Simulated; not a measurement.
All-electron atom: Am2+ in [Rn] 5f7.

Method: Dirac Kohn-Sham, PBEsol, spin-unpolarised, spherical densities, point nucleus; open shells are shared between the two j in proportion to 2j + 1; computed with a radial shooting solver on a logarithmic mesh with Libxc functionals.

Energy parts (eV):
part                       energy
total                  -830298.14
kinetic                1038513.72
electron-nucleus      -2162244.97
Hartree                 307062.15
exchange-correlation    -13629.04

Orbitals (lengths in bohr, moments of r in powers of bohr; <r^-3> diverges for s and p1/2; r(max) is where P^2 peaks; r(90%) holds 90 % of the orbital's charge):
| orbital | occ. | eigenvalue (eV) | <r> | r(90%) | <r^-3> | r(max) | small-component weight |
|---|---|---|---|---|---|---|---|
| 1s1/2 | 2 | -125310.6 | 0.01299 | 0.0242 | - | 0.007640 | 1.38e-01 |
| 2s1/2 | 2 | -23700.34 | 0.05372 | 0.0852 | - | 0.04616 | 3.27e-02 |
| 2p1/2 | 2 | -22870.21 | 0.04333 | 0.0737 | - | 0.03265 | 3.28e-02 |
| 2p3/2 | 4 | -18373.46 | 0.05398 | 0.0878 | 39720 | 0.04199 | 2.73e-02 |
| 3s1/2 | 2 | -6052.553 | 0.1401 | 0.207 | - | 0.1305 | 1.13e-02 |
| 3p1/2 | 2 | -5676.626 | 0.1314 | 0.199 | - | 0.1206 | 1.12e-02 |
| 3p3/2 | 4 | -4631.674 | 0.1505 | 0.226 | 9989 | 0.1391 | 9.60e-03 |
| 3d3/2 | 4 | -4046.731 | 0.1295 | 0.201 | 1784 | 0.1067 | 9.49e-03 |
| 3d5/2 | 6 | -3838.778 | 0.1351 | 0.209 | 1347 | 0.1115 | 9.10e-03 |
| 4s1/2 | 2 | -1579.433 | 0.3037 | 0.435 | - | 0.2901 | 4.14e-03 |
| 4p1/2 | 2 | -1408.795 | 0.3015 | 0.437 | - | 0.2858 | 4.03e-03 |
| 4p3/2 | 4 | -1131.846 | 0.3389 | 0.489 | 2683 | 0.3213 | 3.41e-03 |
| 4d3/2 | 4 | -863.3356 | 0.3342 | 0.495 | 452.8 | 0.3085 | 3.20e-03 |
| 4d5/2 | 6 | -812.9982 | 0.3452 | 0.510 | 332.2 | 0.3185 | 3.05e-03 |
| 4f5/2 | 6 | -459.4405 | 0.3314 | 0.512 | 83.70 | 0.2687 | 2.71e-03 |
| 4f7/2 | 8 | -445.9601 | 0.3367 | 0.519 | 78.00 | 0.2731 | 2.65e-03 |
| 5s1/2 | 2 | -364.8202 | 0.6264 | 0.884 | - | 0.5974 | 1.38e-03 |
| 5p1/2 | 2 | -297.0125 | 0.6493 | 0.924 | - | 0.6128 | 1.28e-03 |
| 5p3/2 | 4 | -228.7735 | 0.7293 | 1.04 | 657.7 | 0.6854 | 1.05e-03 |
| 5d3/2 | 4 | -130.0885 | 0.8094 | 1.18 | 93.00 | 0.7346 | 8.50e-04 |
| 5d5/2 | 6 | -119.9505 | 0.8376 | 1.22 | 67.08 | 0.7581 | 8.00e-04 |
| 5f5/2 | 3 | -16.5822 | 1.304 | 2.13 | 7.739 | 0.9496 | 3.71e-04 |
| 5f7/2 | 4 | -15.4091 | 1.350 | 2.22 | 6.941 | 0.9696 | 3.51e-04 |
| 6s1/2 | 2 | -64.2421 | 1.388 | 1.98 | - | 1.267 | 3.29e-04 |
| 6p1/2 | 2 | -44.6454 | 1.553 | 2.24 | - | 1.382 | 2.60e-04 |
| 6p3/2 | 4 | -33.9440 | 1.803 | 2.61 | 97.30 | 1.589 | 1.92e-04 |

The highest occupied level is 5f7/2 at -15.409 eV. For comparison, the ionisation energy in NIST's Atomic Spectra Database is 21.7 eV (semi-empirical). In exact Kohn-Sham theory the highest level is minus the ionisation energy, but local and semilocal functionals leave it too shallow, through self-interaction and a potential that decays too fast; potentials with the right tail come closer. Summed over all electrons, <r^2> = 56.32 bohr^2, which gives a Langevin (diamagnetic) susceptibility term of -44.6 x 10^-6 cm^3/mol. The density falls to 0.001 e/bohr^3 at r = 3.71 bohr.

Beside tabulated values, note that spin-unpolarised runs miss the spin-polarisation part of the exchange energy of open shells.

The run behind this took 0.24 s (wall time) on one thread (processor not recorded).
